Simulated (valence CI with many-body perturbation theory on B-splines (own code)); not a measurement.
Pa⁸³⁺: E2, E3, M1, M2 decay

Calculated by configuration interaction combined with many-body perturbation theory (CI+MBPT): six valence electrons over a frozen Dirac-Fock core [He], radial functions for each j: 9 s, 9 p, 8 d, 6 f, 3 g, 1 h, with the one-electron correlation potential Σ1, the two-electron term Σ2, the three-electron term Σ3, Breit, model QED; selected CI, second order for the rest, scaled by the run's own slope (own B-spline code, finite nucleus).

No measured spectrum was set against this ion. As an estimate, large intervals hold to a few tenths of a per cent, small ones and those within an open d or f shell to about a per cent. Among the levels kept, up to 1900 cm⁻¹ of a level comes from second order outside the variational space, and about a tenth of that is noise between levels of different J, which matters for small intervals.

Lines 1 to 46 of 46 in falling wavelength, among levels below 142570 × 10³ cm⁻¹, chosen from the decays that carry over 1 % of a level's rate. Wavelengths and rates use the calculated energies. Electric multipoles are in the length gauge with retardation, E1 and E2 with the static RPA response of the core. M1 uses the relativistic operator with retardation. Weak lines are less certain than strong ones. Lines between different terms over intervals too small for the method are left out, as are lines whose strength nearly cancels. The highest levels of a list are the least certain.

Levels are named by their leading jj configuration (3d3/2^4 stands for four electrons in 3d with j = 3/2), which in mixed levels can hold well under half, so a name can repeat and another be missing. Letters in brackets count levels of one name in rising energy.

```tsv
λ vac (nm)	Upper	Lower	Type	A (s⁻¹)	Branch %
14.77	(2s^2 2p1/2^2 2p3/2^2) J=0	(2s^2 2p1/2^2 2p3/2^2) J=2	E2	1.71e+02	100.0
0.3393	(2s^2 2p1/2 2p3/2^3) J=1	(2s^2 2p1/2^2 2p3/2^2) J=0	M1	1.43e+11	27.2
0.3334	(2s^2 2p1/2 2p3/2^2 3p1/2) J=1 [a]	(2s^2 2p1/2^2 2p3/2 3p1/2) J=2	M1	7.50e+10	2.4
0.3334	(2s^2 2p1/2 2p3/2^2 3p1/2) J=1 [a]	(2s^2 2p1/2^2 2p3/2 3p1/2) J=1	M1	3.74e+11	11.9
0.3328	(2s^2 2p1/2 2p3/2^2 3p1/2) J=2 [a]	(2s^2 2p1/2^2 2p3/2 3p1/2) J=2	M1	3.44e+11	6.7
0.3317	(2s^2 2p1/2 2p3/2^3) J=1	(2s^2 2p1/2^2 2p3/2^2) J=2	M1	3.77e+11	71.8
0.3315	(2s^2 2p1/2 2p3/2^2 3p1/2) J=3	(2s^2 2p1/2^2 2p3/2 3p1/2) J=2	M1	7.39e+10	1.1
0.3301	(2s^2 2p1/2 2p3/2^3) J=2	(2s^2 2p1/2^2 2p3/2^2) J=2	M1	2.24e+11	96.1
0.3301	(2s^2 2p1/2 2p3/2^3) J=2	(2s^2 2p1/2^2 2p3/2^2) J=2	E2	7.16e+09	3.1
0.3274	(2s^2 2p3/2^4) J=0	(2s^2 2p1/2 2p3/2^3) J=2	E2	2.15e+10	1.4
0.3260	(2s^2 2p1/2 2p3/2^2 3p1/2) J=2 [b]	(2s^2 2p1/2^2 2p3/2 3p1/2) J=1	M1	1.11e+11	1.3
0.3259	(2s^2 2p3/2^4) J=0	(2s^2 2p1/2 2p3/2^3) J=1	M1	9.28e+11	58.3
0.3249	(2s^2 2p1/2 2p3/2^2 3p1/2) J=1 [b]	(2s^2 2p1/2^2 2p3/2 3p1/2) J=2	M1	1.96e+11	3.5
0.3190	(2s^2 2p1/2 2p3/2^2 3p1/2) J=0	(2s^2 2p1/2^2 2p3/2 3p1/2) J=1	M1	2.40e+11	2.8
0.09458	(2s^2 2p1/2^2 2p3/2 3p1/2) J=1	(2s^2 2p1/2^2 2p3/2^2) J=0	M1	1.61e+11	3.1
0.09458	(2s^2 2p1/2^2 2p3/2 3p1/2) J=2	(2s^2 2p1/2^2 2p3/2^2) J=0	E2	1.76e+12	20.8
0.09425	(2s^2 2p1/2 2p3/2^2 3p1/2) J=1 [a]	(2s^2 2p1/2 2p3/2^3) J=2	E2	9.18e+11	29.1
0.09425	(2s^2 2p1/2 2p3/2^2 3p1/2) J=1 [a]	(2s^2 2p1/2 2p3/2^3) J=2	M1	8.27e+10	2.6
0.09419	(2s^2 2p1/2 2p3/2^2 3p1/2) J=2 [a]	(2s^2 2p1/2 2p3/2^3) J=2	M1	2.77e+11	5.4
0.09419	(2s^2 2p1/2 2p3/2^2 3p1/2) J=2 [a]	(2s^2 2p1/2 2p3/2^3) J=2	E2	5.21e+10	1.0
0.09412	(2s^2 2p1/2 2p3/2^2 3p1/2) J=1 [a]	(2s^2 2p1/2 2p3/2^3) J=1	E2	9.19e+11	29.2
0.09412	(2s^2 2p1/2 2p3/2^2 3p1/2) J=1 [a]	(2s^2 2p1/2 2p3/2^3) J=1	M1	4.17e+11	13.2
0.09409	(2s^2 2p1/2 2p3/2^2 3p1/2) J=3	(2s^2 2p1/2 2p3/2^3) J=2	E2	5.44e+12	80.7
0.09409	(2s^2 2p1/2 2p3/2^2 3p1/2) J=3	(2s^2 2p1/2 2p3/2^3) J=2	M1	8.36e+10	1.2
0.09407	(2s^2 2p1/2 2p3/2^2 3p1/2) J=2 [a]	(2s^2 2p1/2 2p3/2^3) J=1	E2	4.18e+12	81.6
0.09398	(2s^2 2p1/2^2 2p3/2 3p1/2) J=1	(2s^2 2p1/2^2 2p3/2^2) J=2	E2	4.61e+12	87.4
0.09398	(2s^2 2p1/2^2 2p3/2 3p1/2) J=1	(2s^2 2p1/2^2 2p3/2^2) J=2	M1	4.14e+11	7.8
0.09398	(2s^2 2p1/2^2 2p3/2 3p1/2) J=2	(2s^2 2p1/2^2 2p3/2^2) J=2	E2	6.39e+12	75.5
0.09398	(2s^2 2p1/2^2 2p3/2 3p1/2) J=2	(2s^2 2p1/2^2 2p3/2^2) J=2	M1	2.49e+11	2.9
0.09397	(2s^2 2p1/2 2p3/2^2 3p1/2) J=3	(2s^2 2p1/2 2p3/2^3) J=1	E2	9.09e+11	13.5
0.09364	(2s^2 2p1/2 2p3/2^2 3p1/2) J=2 [b]	(2s^2 2p1/2 2p3/2^3) J=2	E2	3.13e+12	36.0
0.09364	(2s^2 2p1/2 2p3/2^2 3p1/2) J=2 [b]	(2s^2 2p1/2 2p3/2^3) J=2	M1	1.76e+11	2.0
0.09355	(2s^2 2p1/2 2p3/2^2 3p1/2) J=1 [b]	(2s^2 2p1/2 2p3/2^3) J=2	E2	2.36e+12	42.3
0.09355	(2s^2 2p1/2 2p3/2^2 3p1/2) J=1 [b]	(2s^2 2p1/2 2p3/2^3) J=2	M1	2.14e+11	3.8
0.09353	(2s 2p1/2^2 2p3/2^2 3p1/2) J=0	(2s 2p1/2^2 2p3/2^3) J=2	E2	4.71e+12	5.1
0.09352	(2s^2 2p1/2 2p3/2^2 3p1/2) J=2 [b]	(2s^2 2p1/2 2p3/2^3) J=1	E2	8.15e+11	9.4
0.09352	(2s^2 2p1/2 2p3/2^2 3p1/2) J=2 [b]	(2s^2 2p1/2 2p3/2^3) J=1	M1	1.19e+11	1.4
0.09343	(2s^2 2p1/2 2p3/2^2 3p1/2) J=1 [b]	(2s^2 2p1/2 2p3/2^3) J=1	E2	2.37e+12	42.4
0.09306	(2s^2 2p1/2 2p3/2^2 3p1/2) J=0	(2s^2 2p1/2 2p3/2^3) J=2	E2	4.72e+12	55.0
0.09294	(2s^2 2p1/2 2p3/2^2 3p1/2) J=0	(2s^2 2p1/2 2p3/2^3) J=1	M1	2.49e+11	2.9
0.08716	(2s^2 2p1/2^2 2p3/2 3p3/2) J=2	(2s^2 2p1/2^2 2p3/2^2) J=0	E2	1.90e+12	11.9
0.08689	(2s^2 2p1/2^2 2p3/2 3p3/2) J=3	(2s^2 2p1/2^2 2p3/2^2) J=2	E2	3.75e+12	22.8
0.08689	(2s^2 2p1/2^2 2p3/2 3p3/2) J=1	(2s^2 2p1/2^2 2p3/2^2) J=2	E2	3.77e+12	23.0
0.08644	(2s^2 2p1/2^2 2p3/2 3p3/2) J=0	(2s^2 2p1/2^2 2p3/2^2) J=2	E2	9.57e+12	38.3
0.08449	(2s^2 2p1/2^2 2p3/2 3d5/2) J=4	(2s^2 2p1/2^2 2p3/2^2) J=2	M2	3.88e+11	48.3
0.08449	(2s^2 2p1/2^2 2p3/2 3d5/2) J=4	(2s^2 2p1/2^2 2p3/2^2) J=2	E3	2.95e+10	3.7
```

Cost: the calculation behind this took 7.2 min on one thread of Intel Xeon at 2.3 GHz. The host was shared, so the time is rough.
